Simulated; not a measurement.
Geometry (Å), basis def2-QZVPPD:
```xyz
1

Ta     0.00000     0.00000     0.00000
```

Output of a run of the program:

```
Functional definition: HF
integrals: 0.10 GiB planned
504 factors; integrals over basis functions are off by at most 1.5e-4 eV
mean field: 0.13 GiB planned
mean field evaluation 1: about -1525.4605 eV, gradient 1.0e1 eV
mean field evaluation 2: about -1525.4732 eV, gradient 1.0e1 eV
mean field evaluation 4: about -1525.8595 eV, gradient 6.0e-1 eV
mean field evaluation 8: about -1525.8617 eV, gradient 6.1e-4 eV
mean field evaluation 16: about -1525.9200 eV, gradient 6.8e-1 eV
mean field evaluation 32: about -1526.0964 eV, gradient 3.9e-1 eV
mean field evaluation 64: about -1525.8617 eV, gradient 1.1e-6 eV
mean field evaluation 96: about -1525.7686 eV, gradient 2.1e0 eV
mean field evaluation 128: about -1526.1019 eV, gradient 2.8e-1 eV
mean field evaluation 160: about -1526.0996 eV, gradient 2.0e-1 eV
mean field evaluation 192: about -1526.1030 eV, gradient 4.2e-3 eV
mean field evaluation 224: about -1520.6687 eV, gradient 1.1e1 eV
mean field evaluation 256: about -1521.9364 eV, gradient 6.4e-1 eV
mean field evaluation 288: about -1522.3706 eV, gradient 2.2e0 eV
mean field evaluation 320: about -1525.9069 eV, gradient 1.9e0 eV
mean field evaluation 352: about -1526.0921 eV, gradient 2.2e-1 eV
mean field evaluation 384: about -1525.8617 eV, gradient 4.6e-3 eV
mean field evaluation 416: about -1526.0972 eV, gradient 1.0e0 eV
mean field evaluation 448: about -1524.4762 eV, gradient 1.3e0 eV
mean field evaluation 480: about -1524.4854 eV, gradient 3.4e-3 eV
mean field evaluation 512: about -1526.1030 eV, gradient 1.3e-4 eV
mean field evaluation 544: about -1526.1030 eV, gradient 2.8e-4 eV
mean field evaluation 576: about -1526.1030 eV, gradient 7.6e-3 eV
mean field evaluation 608: about -1525.0988 eV, gradient 2.0e-3 eV
mean field evaluation 640: about -1524.4850 eV, gradient 3.3e-3 eV
mean field evaluation 672: about -1524.4860 eV, gradient 1.0e-1 eV
mean field evaluation 704: about -1524.4885 eV, gradient 1.6e-1 eV
mean field evaluation 736: about -1526.1023 eV, gradient 1.2e-1 eV
mean field evaluation 768: about -1524.4850 eV, gradient 2.4e-2 eV
mean field evaluation 800: about -1524.4850 eV, gradient 8.5e-4 eV
mean field evaluation 832: about -1526.0878 eV, gradient 3.3e-1 eV
mean field evaluation 864: about -1524.4850 eV, gradient 8.2e-3 eV
mean field evaluation 896: about -1521.9100 eV, gradient 4.9e0 eV
mean field evaluation 928: about -1522.0563 eV, gradient 2.7e-3 eV
mean field -1526.10300982 eV, -56.0832511811 hartree, gradient 1.8e-6 eV, S^2 6.005924; 22 other end points of the search recorded, 0 dependent functions left out
determinant -1526.10300982 eV, -56.0832511811 hartree, with singles and doubles -1527.02805166 eV, -56.1172458417 hartree
determinant -1525.86167782 eV, -56.0743823939 hartree, with singles and doubles -1526.90657184 eV, -56.1127815408 hartree
determinant -1525.09880886 eV, -56.0463474764 hartree, with singles and doubles -1526.43648647 eV, -56.0955062221 hartree
determinant -1524.48602566 eV, -56.0238281092 hartree, with singles and doubles -1525.57835408 eV, -56.0639704383 hartree
determinant -1524.48498097 eV, -56.0237897175 hartree, with singles and doubles -1525.58126212 eV, -56.0640773066 hartree
determinant -1524.48496488 eV, -56.0237891264 hartree, with singles and doubles -1525.58120755 eV, -56.0640753015 hartree
determinant -1526.10300982 eV, -56.0832511811 hartree, with singles and doubles -1527.02365984 eV, -56.1170844454 hartree
determinant -1525.86167782 eV, -56.0743823939 hartree, with singles and doubles -1526.89871333 eV, -56.1124927457 hartree
4 core orbitals not correlated
reference -1526.10300982 eV, -56.0832511811 hartree; 4, 0 occupied and 76, 80 virtual orbitals, 504 factors
second order -0.75742588 eV of doubles, -0.00000000 eV of singles
coupled cluster: 0.26 GiB planned
cycle   1  -0.92064967 eV  change    3.6e-7 eV  update   2.6e-6
perturbative correction -0.01417455 eV, -0.0005209053 hartree
Total energy: -1527.03783404 eV, -56.1176053376 hartree
```

Question: Write an input that produces this run.

Answer: Several could match; the one computed here: 
```yaml
crystal:
  periodic: [false, false, false]
  atoms:
    - {symbol: Ta, position_ang: [0.00000000, 0.00000000, 0.00000000]}
basis:
  gaussian:
    orbitals: def2-QZVPPD.json
total_charge: 1
magnetization: {spin_polarized: true, initial_magnetization: 4}
correlation: {method: ccsd_t, electrons: outside_noble_gas}
scf: {lower_state_search: full}
``` A basis named .json is the Basis Set Exchange file of that set.

Keys are those of the program.
